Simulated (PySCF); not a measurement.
Mean harmonic wavenumber (cm⁻¹) of eight silicon and germanium compounds: PBE-D3(BJ) beside B3LYP-D3(BJ), computed with PySCF for isolated molecules in the bases named; differences from unrounded values. The eight are the first of their class met in an unordered collection, after screening for sound electronic states; none was chosen by its value. Each level has its own optimised geometry.

| molecule | basis | B3LYP-D3(BJ) |
|---|---|---|
| Si(H)3(Me) (CH6Si), SMILES C[SiH3] | def2-TZVP | 1485 |
| H4Se3Si, SMILES [SiH]([SeH])([SeH])[SeH] | def2-SVP | 832 |
| CH8ClN3Si, SMILES NC[Si](Cl)(N)N | def2-SVP | 1329 |
| Si(Me)2(OH)(SH) (C₂H₈OSSi), SMILES [Si](C)(O)(S)C | def2-SVP | 1295 |
| C3H4Cl2OSi, SMILES Cl[Si](C#C)(Cl)OC | def2-SVP | 1071 |
| C2H9BO2Si, SMILES C[SiH2]CB(O)O | def2-SVP | 1300 |
| Si(Cl)(Br)(OH)(OMe) (CH4BrClO2Si), SMILES [Si](Br)(Cl)(O)OC | def2-SVP | 1098 |
| C3H8O2Si, SMILES C[C@H]1OC[Si@@H]1O | def2-SVP | 1327 |

Q: Estimate the PBE-D3(BJ) values and say how PBE-D3(BJ) differs from B3LYP-D3(BJ) over the set. (The exact figures need the calculation; the answer reports its results.)

A: 
```csv
molecule,PBE-D3(BJ),difference
"Si(H)3(Me) (CH6Si), SMILES C[SiH3]",1443,-42
"H4Se3Si, SMILES [SiH]([SeH])([SeH])[SeH]",809,-24
"CH8ClN3Si, SMILES NC[Si](Cl)(N)N",1298,-31
"Si(Me)2(OH)(SH) (C₂H₈OSSi), SMILES [Si](C)(O)(S)C",1263,-32
"C3H4Cl2OSi, SMILES Cl[Si](C#C)(Cl)OC",1039,-31
"C2H9BO2Si, SMILES C[SiH2]CB(O)O",1265,-35
"Si(Cl)(Br)(OH)(OMe) (CH4BrClO2Si), SMILES [Si](Br)(Cl)(O)OC",1067,-31
"C3H8O2Si, SMILES C[C@H]1OC[Si@@H]1O",1291,-36
```
PBE-D3(BJ) lies below B3LYP-D3(BJ) in 8 and above it in 0 of the eight; the mean signed difference is -33 and the largest -42 cm⁻¹.
